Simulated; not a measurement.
Results of a calculation; reference values are marked as such.
Cr+, configuration [Ne] 3s2 3p5 3d5 4f1 (not the ground configuration). Level of theory: scalar-relativistic Kohn-Sham, LDA (Slater exchange, Perdew-Wang correlation), spin-polarised, spherical densities, point nucleus; open shells are filled with parallel spins first (a radial shooting solver on a logarithmic mesh with Libxc functionals).

Normalised radial functions P(r) = r R(r), r in bohr:

```
   r/bohr * 3p up, o 3d up (the largest magnitude, 1.09, reaches the edge; | marks zero, & curves that meet)
 0.002441                             &
 0.003281                             &
 0.004447                             &
 0.006027                             &
 0.008103                             &
  0.01098                             &
  0.01476                             o*
  0.02001                             o*
   0.0269                             o *
  0.03646                             o  *
  0.04941                             o    *
  0.06644                             o       *
  0.09004                             |o         *
   0.1211                             | o          *
   0.1641                             |   o         *
   0.2223                             |      o   *
   0.2989                             |   *     o
   0.4051                    *        |              o
   0.5447         *                   |                   o
   0.7382  *                          |                     o
        1    *                        |                    o
    1.345            *                |                 o
    1.823                     *       |           o
    2.451                          *  |      o
    3.322                             *  o
    4.466                             *o
    6.053                             &
    8.203                             &
    11.03                             &
    14.95                             &
     20.1                             &
    27.23                             &
```

3p up: eigenvalue -66.048 eV, 1 radial node at r = 0.330 bohr, <r> = 0.950 bohr, 90 % of the charge inside 1.46 bohr. 3d up: eigenvalue -22.277 eV, 0 radial nodes, <r> = 1.18 bohr, 90 % of the charge inside 2.01 bohr.

The calculation behind this took 0.15 s of wall time on one thread (processor not recorded).
